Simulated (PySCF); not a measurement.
HP2, SMILES [PH+]#P, charge +1. Heavy atoms are numbered as in [P:1]#[PH+:2]. Hydrogens are named by the atom that carries them.

Geometry optimised at TPSSh-D3(BJ)/def2-TZVPD. The isomer is the one that the SMILES or the coordinates give; other isomers of the formula were not compared.

Calculation: HF/def2-TZVPD (PySCF).

Atomic charges (e), one atom of each kind:

```csv
atom,meta-Löwdin,IAO
P1,0.50,0.52
P2 (PH),0.31,0.32
H on P2,0.19,0.16
```
